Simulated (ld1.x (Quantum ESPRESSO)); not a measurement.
Pseudopotential generation for erbium (Er): TM, PBE, scalar-relativistic.

ld1.x (Quantum ESPRESSO) 7.5 was run on this input:

```
&input
   title='Er', zed=68., rel=1, dft='PBE', iswitch=3,
   config='[Xe] 4f12 5d0 6s1.5 6p0',
   nld=4, rlderiv=2.25, eminld=-6.0, emaxld=5.0, deld=0.02
 /
 &inputp
   pseudotype=2, tm=.true., lloc=1,
   nlcc=.false.,
   file_pseudopw='Er.UPF', file_wfcaegen='ae.wfc', file_wfcncgen='nc.wfc', file_beta='beta', file_chi='chi'
 /
4
5S  1  0   2.00   0.00  1.35  1.35  0.0
5D  3  2   0.00   0.00  2.05  2.05  0.0
4F  4  3  12.00   0.00  1.00  1.00  0.0
5P  2  1   6.00   0.00  1.35  1.35  0.0
 &test
   configts(1)='4f12 5s2 5p6 5d0 6s1.5 6p0'
 /
```

Command:

```bash
ld1.x < Er.in > Er.out
```

The program printed (shortened: banner, matrices, multipoles, cross overlaps and the repeated all-electron block are left out):

```
Program LD1 v.7.5
     --------------------------- All-electron run ----------------------------

     Er
     scalar relativistic calculation

     atomic number is 68.00
     dft =PBE   lsd =0 sic =0 latt =0  beta=0.20 tr2=1.0E-14
     Exchange-correlation= PBE
                           (   1   4   3   4   0   0   0)
     mesh =1267 r(mesh) = 100.03222 a.u. xmin = -7.00 dx = 0.01250
     1 Ry =  13.60569312 eV, c = 137.03599908

     n l     nl                  e(Ry)          e(Ha)          e(eV)
     1 0     1S 1( 2.00)     -4217.3700     -2108.6850    -57380.2424
     2 0     2S 1( 2.00)      -708.6855      -354.3428     -9642.1575
     2 1     2P 1( 6.00)      -626.7718      -313.3859     -8527.6654
     3 0     3S 1( 2.00)      -158.9660       -79.4830     -2162.8425
     3 1     3P 1( 6.00)      -134.0532       -67.0266     -1823.8873
     4 0     4S 1( 2.00)       -31.5401       -15.7700      -429.1243
     4 1     4P 1( 6.00)       -23.3490       -11.6745      -317.6789
     3 2     3D 1(10.00)      -102.8939       -51.4469     -1399.9425
     5 0     5S 1( 2.00)        -4.0443        -2.0221       -55.0255
     5 1     5P 1( 6.00)        -2.1715        -1.0858       -29.5448
     4 2     4D 1(10.00)       -12.3826        -6.1913      -168.4744
     4 3     4F 1(12.00)        -0.4607        -0.2304        -6.2683
     5 2     5D 1( 0.00)        -0.2670        -0.1335        -3.6325
     6 0     6S 1( 1.50)        -0.4671        -0.2335        -6.3552
     6 1     6P 1( 0.00)        -0.2358        -0.1179        -3.2078

     final scf error:  7.6E-15 reached in  34 iterations

     Etot =  -26172.559231 Ry,  -13086.279616 Ha, -356095.809146 eV

     Ekin =   28379.404235 Ry,   14189.702117 Ha,  386121.465031 eV
     Encl =  -64221.914270 Ry,  -32110.957135 Ha, -873783.657335 eV
     Eh   =   10225.072633 Ry,    5112.536317 Ha,  139119.200410 eV
     Exc  =    -555.121829 Ry,    -277.560915 Ha,   -7552.817253 eV

     normalization and overlap integrals

     s(1S/1S) =  1.000000  <r> =   0.0204  <r2> =    0.0006  r(max) =   0.0128
     s(2S/2S) =  1.000000  <r> =   0.0865  <r2> =    0.0088  r(max) =   0.0728
     s(2P/2P) =  1.000000  <r> =   0.0767  <r2> =    0.0072  r(max) =   0.0596
     s(3S/3S) =  1.000000  <r> =   0.2253  <r2> =    0.0580  r(max) =   0.2081
     s(3P/3P) =  1.000000  <r> =   0.2245  <r2> =    0.0584  r(max) =   0.2030
     s(4S/4S) =  1.000000  <r> =   0.5081  <r2> =    0.2915  r(max) =   0.4750
     s(4P/4P) =  1.000000  <r> =   0.5391  <r2> =    0.3307  r(max) =   0.4931
     s(3D/3D) =  1.000000  <r> =   0.2038  <r2> =    0.0487  r(max) =   0.1662
     s(5S/5S) =  1.000000  <r> =   1.2532  <r2> =    1.7704  r(max) =   1.1113
     s(5P/5P) =  1.000000  <r> =   1.4956  <r2> =    2.5538  r(max) =   1.2751
     s(4D/4D) =  1.000000  <r> =   0.5838  <r2> =    0.3958  r(max) =   0.5120
     s(4F/4F) =  1.000000  <r> =   0.8299  <r2> =    0.9627  r(max) =   0.5120
     s(5D/5D) =  1.000000  <r> =   3.0959  <r2> =   11.9960  r(max) =   2.0248
     s(6S/6S) =  1.000000  <r> =   3.8052  <r2> =   16.4107  r(max) =   3.2560
     s(6P/6P) =  1.000000  <r> =   5.1817  <r2> =   30.5377  r(max) =   4.3951

     ------------------------ End of All-electron run ------------------------

     --------------------- Generating NC pseudopotential ---------------------

      Generating local pot.: lloc=1, matching radius rcloc =   1.3500

      Wfc   5S  rcut= 1.357  Using Troullier-Martins method

      Wfc   5D  rcut= 2.025  Using Troullier-Martins method

      Wfc   4F  rcut= 1.006  Using Troullier-Martins method

     ------------------- End of pseudopotential generation -------------------

     Computing logarithmic derivative in   2.25187
     Computing logarithmic derivative in   2.25187
     Computing the partial wave expansion
     R is outside the sphere for l=    0 j= 0.00
       no projector for channel:   1
     R is outside the sphere for l=    2 j= 0.00
     R is outside the sphere for l=    3 j= 0.00

     ---------------------- Testing the pseudopotential ----------------------

     Er
     scalar relativistic calculation

     atomic number is 68.00   valence charge is 22.00
     dft =PBE   lsd =0 sic =0 latt =0  beta=0.20 tr2=1.0E-14
     mesh =1267 r(mesh) = 100.03222 xmin = -7.00 dx = 0.01250

     n l     nl             e AE (Ry)        e PS (Ry)    De AE-PS (Ry)
     4 3     4F   1(12.00)       -0.46071       -0.46066       -0.00006
     1 0     5S   1( 2.00)       -4.04430       -4.04434        0.00004
     2 1     5P   1( 6.00)       -2.17150       -2.17152        0.00002
     3 2     5D   1( 0.00)       -0.26698       -0.26698       -0.00000
     2 0     6S   1( 1.50)       -0.46710       -0.47452        0.00742  !
     3 1     6P   1( 0.00)       -0.23577       -0.23624        0.00047

     eps = 2.6E-15  iter = 19

     Etot =  -26172.559231 Ry,  -13086.279616 Ha, -356095.809146 eV
     Etotps =  -376.963516 Ry,    -188.481758 Ha,   -5128.849920 eV

     Ekin =     476.820656 Ry,     238.410328 Ha,    6487.475517 eV
     Encl =    -748.991377 Ry,    -374.495688 Ha,  -10190.546823 eV
     Ehrt =     360.550800 Ry,     180.275400 Ha,    4905.543545 eV
     Ecxc =     -36.101590 Ry,     -18.050795 Ha,    -491.187153 eV
     Epseu=    -429.242006 Ry,    -214.621003 Ha,   -5840.135006 eV

     ---------------------- End of pseudopotential test ----------------------
```

Generation and configuration tests took about 3.1 s on one core of a shared server CPU.
